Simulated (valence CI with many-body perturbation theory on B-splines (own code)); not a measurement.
**Mt⁴⁴⁺: electric-dipole lines**

Level of theory: configuration interaction combined with many-body perturbation theory (CI+MBPT): five valence electrons over a frozen Dirac-Fock core [Kr] 4d10 4f14, radial functions for each j: 9 s, 9 p, 8 d, 6 f, 3 g, 1 h, with the one-electron correlation potential Σ1, the two-electron term Σ2, the three-electron term Σ3, Breit, model QED; selected CI, second order for the rest (own B-spline code, finite nucleus).

The last digits are not significant, and no measured levels were compared; by estimate large intervals hold to a few tenths of a per cent, small ones and those within an open d or f shell to about a per cent. The list stops below the first excitations out of the core. The start configuration was taken from a lighter ion of the sequence.

Lines 1 to 17 of 17 in falling wavelength, among levels below 2784000 cm⁻¹, chosen from the strongest by gf and those to the six lowest levels. Wavelengths and rates use the calculated energies. Electric multipoles are in the length gauge, E1 and E2 with the static RPA response of the core. Weak lines are less certain than strong ones. Lines between different terms over intervals too small for the method are left out, as are lines whose strength nearly cancels. The highest levels of a list are the least certain.

Levels are named by their leading jj configuration (3d3/2^4 stands for four electrons in 3d with j = 3/2), which in mixed levels can hold well under half, so a name can repeat and another be missing.

```
λ vac (nm)                       Upper                       Lower   A (s⁻¹)  log gf  Branch %
     92.05  (5s^2 5p1/2 5p3/2^2) J=3/2  (5s^2 5p1/2^2 5d5/2) J=5/2  2.47e+04   -4.90       0.0
     70.08  (5s^2 5p1/2 5p3/2^2) J=5/2  (5s^2 5p1/2^2 5d5/2) J=5/2  1.30e+05   -4.24       0.3
     21.66  (5s^2 5p1/2 5p3/2^2) J=3/2  (5s^2 5p1/2^2 5d3/2) J=3/2  3.59e+04   -6.00       0.0
     20.17  (5s^2 5p1/2 5p3/2^2) J=5/2  (5s^2 5p1/2^2 5d3/2) J=3/2  3.97e+06   -3.84       8.0
     18.42  (5s^2 5p1/2 5p3/2^2) J=1/2  (5s^2 5p1/2^2 5d3/2) J=3/2  2.04e+06   -4.68       2.8
     12.20  (5s 5p1/2^2 5p3/2^2) J=5/2  (5s^2 5p1/2 5p3/2^2) J=5/2  1.67e+10   -0.65       2.6
     11.71  (5s 5p1/2^2 5p3/2^2) J=5/2  (5s^2 5p1/2 5p3/2^2) J=3/2  2.25e+10   -0.56       3.5
     11.44  (5s 5p1/2^2 5p3/2^2) J=1/2  (5s^2 5p1/2 5p3/2^2) J=1/2  5.09e+10   -0.70       3.4
     11.35  (5s 5p1/2^2 5p3/2^2) J=3/2  (5s^2 5p1/2 5p3/2^2) J=1/2  5.40e+07   -3.38       0.0
     10.77  (5s 5p1/2^2 5p3/2^2) J=3/2  (5s^2 5p1/2 5p3/2^2) J=5/2  5.98e+10   -0.38       1.9
     10.47  (5s 5p1/2^2 5p3/2^2) J=1/2  (5s^2 5p1/2 5p3/2^2) J=3/2  2.58e+08   -3.07       0.0
     10.39  (5s 5p1/2^2 5p3/2^2) J=3/2  (5s^2 5p1/2 5p3/2^2) J=3/2  1.80e+10   -0.93       0.6
     7.763  (5s^2 5p1/2^2 5d3/2) J=3/2  (5s^2 5p1/2^2 5p3/2) J=3/2  5.17e+10   -0.73     100.0
     6.093  (5s^2 5p1/2^2 5d5/2) J=5/2  (5s^2 5p1/2^2 5p3/2) J=3/2  6.98e+11    0.37     100.0
     3.840  (5s 5p1/2^2 5p3/2^2) J=5/2  (5s^2 5p1/2^2 5p3/2) J=3/2  6.01e+11   -0.10      93.9
     3.696  (5s 5p1/2^2 5p3/2^2) J=1/2  (5s^2 5p1/2^2 5p3/2) J=3/2  1.46e+12   -0.22      96.6
     3.687  (5s 5p1/2^2 5p3/2^2) J=3/2  (5s^2 5p1/2^2 5p3/2) J=3/2  3.01e+12    0.39      97.5
```

Task: How does gf follow from A for the line at 3.696 nm?

Result: gf = 1.4992 × (2J+1)_upper × A / σ², with σ = 2705393 cm⁻¹ and 2J+1 = 2: gf = 0.598.

Cost: the calculation behind this needed 2 min of wall time on one thread of Arm Neoverse V2. The host was shared with other jobs.
